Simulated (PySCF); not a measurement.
The same groups moved round the core (naphthalene chloro+silyl). Gas-phase values, no solvent. Strings in code marks are SMILES.

The four lowest singlet excitations (Tamm–Dancoff). Computed with PBE-D3(BJ)/def2-TZVP // PBE0-D4/def2-SVP in PySCF. Excitations are Tamm–Dancoff values on a coarser integration grid. The basis has no diffuse functions, so Rydberg states are missing or too high.

```json
[
 {"state": "S1", "energy (eV)": "3.95", "wavelength (nm)": "314", "oscillator strength": "0.058"},
 {"state": "S2", "energy (eV)": "4.09", "wavelength (nm)": "303", "oscillator strength": "0.008"},
 {"state": "S3", "energy (eV)": "4.72", "wavelength (nm)": "263", "oscillator strength": "0.005"},
 {"state": "S4", "energy (eV)": "5.08", "wavelength (nm)": "244", "oscillator strength": "0.000"}
]
```

### Question
Which member gives these states?
(A) `[SiH3]c1ccc2ccc(Cl)cc2c1`
(B) `[SiH3]c1cccc2cccc(Cl)c12`
(C) `[SiH3]c1ccc2ccccc2c1Cl`

### Answer
C, `[SiH3]c1ccc2ccccc2c1Cl`
